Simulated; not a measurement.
All-electron atom: the cobalt ion Co7+ in [He] 2s2 2p5 3s2 3p6 3d3 (not the ground configuration). All-electron calculation, non-relativistic Kohn-Sham, PBE, spin-polarised, spherical densities, point nucleus; open shells are filled with parallel spins first. Program: a radial shooting solver on a logarithmic mesh with Libxc functionals.

Radial electron density D(r) = 4 pi r^2 rho(r):

| r (bohr) | D(r) (e/bohr) | spin D(r) |
|---|---|---|
| 0.004668 | 2.860 | -0.000154 |
| 0.005839 | 4.201 | -0.0000896 |
| 0.007364 | 6.154 | 0.000214 |
| 0.009287 | 8.823 | 0.00115 |
| 0.01171 | 12.31 | 0.00364 |
| 0.01465 | 16.45 | 0.00947 |
| 0.01848 | 21.31 | 0.0234 |
| 0.0233 | 26.20 | 0.0543 |
| 0.02916 | 30.10 | 0.117 |
| 0.03677 | 32.23 | 0.245 |
| 0.04637 | 31.68 | 0.488 |
| 0.05801 | 28.90 | 0.893 |
| 0.07316 | 25.47 | 1.55 |
| 0.09226 | 24.21 | 2.46 |
| 0.1164 | 26.77 | 3.50 |
| 0.1456 | 31.24 | 4.36 |
| 0.1836 | 33.23 | 4.79 |
| 0.2315 | 28.79 | 4.63 |
| 0.2896 | 20.39 | 4.26 |
| 0.3653 | 14.33 | 4.16 |
| 0.4606 | 14.91 | 4.43 |
| 0.5763 | 17.68 | 4.44 |
| 0.7268 | 16.24 | 3.68 |
| 0.9166 | 10.07 | 2.32 |
| 1.156 | 4.034 | 1.05 |
| 1.446 | 1.056 | 0.338 |
| 1.824 | 0.1536 | 0.0656 |
| 2.3 | 0.01167 | 0.00679 |

D(r) has 3 maxima, at r = 0.0395, 0.178, 0.614 bohr, and minima at 0.0894, 0.399 bohr, inside which lie 2.16, 9.60 electrons.

The run behind this needed 0.08 s on one thread (processor not recorded).
